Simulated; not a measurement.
Someone proposes this structure and relaxes it. AlGaCl4, start arrangement: two monomers face to face.

```xyz
6

Al     0.0000     0.0000    -1.7150
Ga     0.0000     0.0000     1.7150
Cl     2.2300     0.0000    -1.7150
Cl    -2.2300     0.0000    -1.7150
Cl     0.0000     2.2400     1.7150
Cl     0.0000    -2.2400     1.7150
```
Charge 0, spin multiplicity 1.

Method: PBE-D3(BJ)/def2-TZVP, restricted.

After 10 energy evaluations the energy has fallen by 76.6 kcal/mol and the atoms rearrange to a network that is three-dimensional, 5 bonds (1 Al with 3 neighbours, 4 Cl with 1 neighbour, 1 Ga with 3 neighbours), SMILES [Cl][Al]([Cl])[Ga]([Cl])[Cl]. Against the start: Newly counted as bonds: Al1–Ga2 (3.43 → 2.49 Å). The end point (C2v): very flat minimum (lowest mode 12 cm⁻¹; its symmetry is not resolved).

Final geometry:
```xyz
6

Al     0.0000     0.0000    -1.2885
Ga     0.0000     0.0000     1.2017
Cl     1.8165     0.0000    -2.3343
Cl    -1.8165     0.0000    -2.3343
Cl     0.0000     1.8132     2.3777
Cl     0.0000    -1.8132     2.3777
```

Another start of this set ends 11.1 kcal/mol lower at this level (three-dimensional, 5 bonds (1 Al with 4 neighbours, 4 Cl with 1 neighbour, 1 Ga with 2 neighbours); C3v). Bonds are judged by distance (1.2 times the sum of covalent radii, 1.32 for bridging hydrogen, 1.5 where pieces are held stiffly; atoms across a flat four-ring of two O, N, S or halogen bridges, and doubly bridged s-block atoms, are not joined).
